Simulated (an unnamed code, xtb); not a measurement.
One start, two levels: Si(Me)3(NMe2), start shape: square pyramidal with the centre at the apex.

```xyz
22

C      2.3385    -0.1290     0.3800
N      1.0257     0.0850    -0.1808
C      0.7355    -0.8702    -1.2221
Si    -0.2393     0.8354     0.7355
C     -0.3980    -0.9740     1.3502
C     -2.1271     0.6054     0.6326
C     -0.5793     1.5783    -0.9860
H      2.5660     0.6510     1.0993
H      2.4147    -1.1025     0.8782
H      3.0847    -0.0969    -0.4169
H      0.7054    -1.8969    -0.8389
H     -0.2224    -0.6421    -1.6781
H      1.5092    -0.8194    -1.9912
H      0.5772    -1.4156     1.5376
H     -0.9650    -1.0347     2.2737
H     -0.9023    -1.6005     0.6195
H     -2.5694     1.2267    -0.1380
H     -2.6146     0.8431     1.5729
H     -2.3665    -0.4272     0.4011
H     -1.5685     1.2960    -1.3287
H      0.1303     1.2250    -1.7274
H     -0.5348     2.6633    -0.9725
```
Charge 0, spin multiplicity 1.

With GFN2-xTB (xtb) the first stationary point (minimum) lies 134.5 kcal/mol below the start; the intended bonds are there, in a shape that is tetrahedral; point group C1 (close to Cs).

Q: What does PBE0/def2-SVP, restricted (unnamed code) give from the same start?

A: The same connectivity: the first stationary point (minimum) lies 188.5 kcal/mol below the start; the intended bonds are there, in a shape that is tetrahedral; point group Cs.
Bond lengths (Å): C1–N2 1.439, C1–H8 1.100, C1–H9 1.107, C1–H10 1.111, N2–C3 1.439, N2–Si4 1.755, C3–H11 1.107, C3–H12 1.100, C3–H13 1.111, Si4–C5 1.882, Si4–C6 1.882, Si4–C7 1.889, C5–H14 1.101, C5–H15 1.102 (the first ones only); angles (°): N2–C1–H8 111.2, N2–C1–H9 111.0, N2–C1–H10 113.2, H8–C1–H9 107.0, H8–C1–H10 107.4, H9–C1–H10 106.7, C1–N2–C3 112.9, C1–N2–Si4 121.8, C3–N2–Si4 121.7, N2–C3–H11 111.0, N2–C3–H12 111.2, N2–C3–H13 113.2, H11–C3–H12 107.0, H11–C3–H13 106.7 (the first ones only).  Bonds are judged by distance (1.2 times the sum of covalent radii, 1.32 for bridging hydrogen, 1.5 where pieces are held stiffly; atoms across a flat four-ring of two O, N, S or halogen bridges, and doubly bridged s-block atoms, are not joined).
